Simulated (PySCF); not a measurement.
Compound: C4H9I.
SMILES with atom numbers: `[CH3:1][CH2:2][CH2:3][CH2:4][I:5]` (hydrogens: H6, H7, H8 on C1; H9, H10 on C2; H11, H12 on C3; H13, H14 on C4)

The calculation used PySCF 2.14.0, PBE0-D3(BJ)/def2-SVP geometry optimisation, gas phase, def2 core potentials past Kr.

(1) What internal coordinates does the optimisation give?

Results:

(1) 
| bond | length (Å) | order |
| --- | --- | --- |
| C1–C2 | 1.521 | single |
| C2–C3 | 1.527 | single |
| C3–C4 | 1.512 | single |
| C4–I5 | 2.162 | single |
| C1–H6, C1–H7, C1–H8 | 1.101 | single |
| C2–H9, C2–H10 | 1.104 | single |
| C3–H11, C3–H12 | 1.103 | single |
| C4–H13, C4–H14 | 1.098 | single |

Bonds in one row agree within 0.01 Å and their mean is given. Orders are formal, as drawn. A selection of angles:
| angle | degrees |
| --- | --- |
| C2–C1–H6 | 111.3 |
| H6–C1–H7 | 107.6 |
| C1–C2–C3 | 112.8 |
| C1–C2–H9 | 109.7 |
| C3–C2–H9 | 109.3 |
| H9–C2–H10 | 105.8 |
| C2–C3–C4 | 111.7 |
| C2–C3–H11 | 109.7 |
| C4–C3–H11 | 109.7 |
| H11–C3–H12 | 106.2 |
| C3–C4–I5 | 112.9 |
| C3–C4–H13 | 112.4 |
| I5–C4–H13 | 105.0 |
| H13–C4–H14 | 108.8 |

Dihedral angles: C1–C2–C3–C4 180° (antiperiplanar); C2–C3–C4–I5 180° (antiperiplanar).

The 5 heavy atoms lie in one plane (0.001 Å rms).

Point group: Cs (tolerance 0.08 Å). No frequency check. The numbers are those of one conformer.

The run took 36 s wall on one thread, Arm Neoverse V2 (aarch64), no GPU, shared host, and the process peaked at 0.54 GiB of memory. These figures are those of the optimisation.
